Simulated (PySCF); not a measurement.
Dipole moment (D) of eight silicon and germanium compounds: PBE beside r2SCAN, computed with PySCF for isolated molecules in the bases named; differences from unrounded values. The eight are the first of their class met in an unordered collection, after screening for sound electronic states; none was chosen by its value, except that the dipole had to exceed 0.05 D. Each molecule has one DFT geometry for both levels.

| molecule | basis | r2SCAN | PBE | difference |
|---|---|---|---|---|
| C₃H₁₀O₂Si, SMILES CCO[Si@@H](C)O | def2-TZVP | 1.30 | 1.23 | -0.07 |
| C3H7NOSi, SMILES [SiH3]C1=NCCO1 | def2-TZVP | 1.65 | 1.64 | -0.01 |
| C₂H₉NOSi₂, SMILES C=CO[SiH2]N[SiH3] | def2-TZVP | 1.51 | … | … |
| GeH7NSi, SMILES N[SiH2][GeH3] | def2-TZVPD | 1.24 | 1.23 | -0.01 |
| C2H8Ge, SMILES C[CH2][GeH3] | def2-TZVPD | 0.85 | … | … |
| C2H7FSi2, SMILES [SiH2]([SiH3])/C=C\F | def2-TZVP | 1.55 | 1.50 | -0.05 |
| siletan-1-amine (C3H9NSi), SMILES N[SiH]1CCC1 | def2-TZVP | 1.27 | 1.25 | -0.03 |
| C4H10Si2, SMILES C=C[SiH2]/C=C/[SiH3] | def2-TZVP | 0.80 | … | … |

Task: Complete the blanks. (An estimate is asked for; the answer gives what the named calculation found.)

Result: 
- C₂H₉NOSi₂, SMILES C=CO[SiH2]N[SiH3], PBE: 1.50
- C₂H₉NOSi₂, SMILES C=CO[SiH2]N[SiH3], difference: -0.01
- C4H10Si2, SMILES C=C[SiH2]/C=C/[SiH3], PBE: 0.78
- C4H10Si2, SMILES C=C[SiH2]/C=C/[SiH3], difference: -0.02
- C2H8Ge, SMILES C[CH2][GeH3], PBE: 0.86
- C2H8Ge, SMILES C[CH2][GeH3], difference: 0.01

PBE lies below r2SCAN in 7 and above it in 1 of the eight; the mean signed difference is -0.02 and the largest -0.07 D.
